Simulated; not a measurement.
`BB(C)[SiH2]F` + H–F → `CB(F)[SiH2]F` + BH₃  (cleavage of the B–B bond)

Gas-phase electronic energies from the program, PBE0-D4/def2-TZVP geometries. CBS: MP2 limit from def2 TZ/QZ plus the TZ coupled-cluster correction, frozen cores. This one scheme is used for every species. DFT in def2-TZVPP. B3LYP here is the variant with VWN-RPA as its local correlation; programs differ in this. One conformer a species, not always the lowest.

CCSD(T)/CBS gives -129.6 kJ/mol.

(1) Another level gave -138.9 kJ/mol. Which?
A. B3LYP/def2-TZVPP
B. HF/def2-TZVPP
C. PBE0-D4/def2-TZVPP
D. SCS-MP2/def2-TZVPP

Largest T1 diagnostic among the species: 0.013.

Results:

(1) A. B3LYP -138.9, PBE0-D4 -118.3, HF/def2-TZVPP -167.0, SCS-MP2/def2-TZVPP -144.4 kJ/mol.

From PBE to PBE0 (25 % exact exchange), in def2-TZVPP and without D4, ΔE moves by −6.6 kJ/mol. The D4 term adds +6.4 kJ/mol with B3LYP and +3.6 kJ/mol with PBE0; it sums over pairs of atoms, weighted by their polarisabilities, and B3LYP, whose exchange is more repulsive, gets the larger term. In def2-TZVPP, CCSD(T) changes the Hartree–Fock value by +32.0 kJ/mol (the triples alone add +3.2 kJ/mol) and MP2 changes it by +30.7 kJ/mol.

CCSD(T)/CBS has its own doubt, a few kJ/mol and more with outer-core shells, so smaller differences from it don't rank the levels.

Wall times of runs on species here (2 to 12 atoms): PBE0-D4/def2-TZVPP single point (4 runs), 0.15 to 2.7 s each; CCSD(T)/def2-TZVPP single point (4 runs), 0.25 s to 2.3 min each. They ran on 2 to 4 threads of Arm Neoverse V1 or Intel Xeon Platinum 8488C (where recorded). Some hosts were shared, and the program was a development build.
